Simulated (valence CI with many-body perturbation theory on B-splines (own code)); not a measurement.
## Md⁶⁸⁺ in brief

Calculated by relativistic CI+MBPT: five valence electrons over a frozen Dirac-Fock core [Ar] 3d10, radial functions for each j: 9 s, 9 p, 8 d, 6 f, 3 g, 1 h, with the one-electron correlation potential Σ1 (screened to all orders), the two-electron term Σ2, the three-electron term Σ3, Breit, model QED; selected single and double excitations, second order for the rest, scaled by the run's own slope (own B-spline code, finite nucleus).

No measured spectrum was set against this ion. As an estimate, large intervals hold to a few tenths of a per cent, small ones and those within an open d or f shell to about a per cent. Among the levels kept, up to 670 cm⁻¹ of a level comes from second order outside the variational space, and about a tenth of that is noise between levels of different J, which matters for small intervals.

Levels are named by their leading jj configuration (3d3/2^4 stands for four electrons in 3d with j = 3/2), which in mixed levels can hold well under half, so a name can repeat and another be missing.

Rates and lifetimes use the calculated energies. Strong lines usually hold to 10 to 20 %, long lifetimes can be off by a factor of two.

**Question.** What is the ground level?

**Answer.** (4s^2 4p1/2^2 4p3/2) J=3/2, composition 49 % 4s²4p³ ²P° + 27 % 4s²4p³ ²D° + 23 % 4s²4p³ ⁴S°, g = 1.332.

**Question.** What are the static dipole polarisabilities of the lowest levels?

**Answer.** (4s^2 4p1/2^2 4p3/2) J=3/2 0.00578 (tensor 0.00025) bohr³, of which the core gives 0.000443.

**Question.** What is the ionisation energy?

**Answer.** 4975.8 eV; NIST lists 4970 ± 50 eV (theoretical).

**Question.** How well does LS coupling describe the low levels?

**Answer.** Among the lowest 20 levels the leading LS term, summed over configurations, holds 55 % on average. For single configurations the figures are 54 % in LS and 98 % in jj coupling. Terms mix most in the J = 5/2 level at 368.31 eV, where the leading one holds 36 %.

**Question.** Among levels below 1001.38 eV, which E1 lines absorb most strongly from the ground level?

**Answer.** to (4s^2 4p1/2 4p3/2 4d3/2) J=5/2 at 1.560 nm, f = 0.867; to (4s^2 4p1/2 4p3/2 4d3/2) J=3/2 at 1.553 nm, f = 0.835; to (4s 4p1/2^2 4p3/2^2) J=3/2 at 1.736 nm, f = 0.351.

Cost: the run behind this took 71 s of wall time on one thread of Arm Neoverse V1. The host was shared, so the time is rough.
